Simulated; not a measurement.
Values are calculated unless marked as measured or tabulated.
Task: Ionisation of neutral hassium, [Rn] 5f14 6d6 7s2, to Hs+, [Rn] 5f14 6d5 7s2, under several functionals. Scalar-relativistic Kohn-Sham, spin-polarised, spherical densities, finite nucleus; open shells are filled with parallel spins first (spin-orbit coupling, left out, can overturn this in heavy ions); a radial shooting solver on a logarithmic mesh with Libxc functionals. The NIST Atomic Spectra Database gives 7.6 eV (semi-empirical). Rank these functionals by the error of their Delta-SCF ionisation energy: XLYP; MS2 meta-GGA; PBEsol; revPBE; exchange-only LDA; TASK exchange with Perdew-Wang LDA correlation; B86b exchange with PBE correlation.

Result: From best to worst: revPBE 7.821 eV (+0.221); B86b exchange with PBE correlation 7.987 eV (+0.387); MS2 meta-GGA 7.994 eV (+0.394); PBEsol 8.023 eV (+0.423); XLYP 8.067 eV (+0.467); TASK exchange with Perdew-Wang LDA correlation 6.860 eV (-0.740); exchange-only LDA 6.779 eV (-0.821). Open shells are spherical and high-spin; term and fine-structure splittings are not resolved. Spin-orbit splitting is averaged out at the scalar-relativistic level.

Time and hardware: 14 timed runs behind this took 0.34 to 0.43 s of wall time each (median 0.39 s), on one thread (processor not recorded).
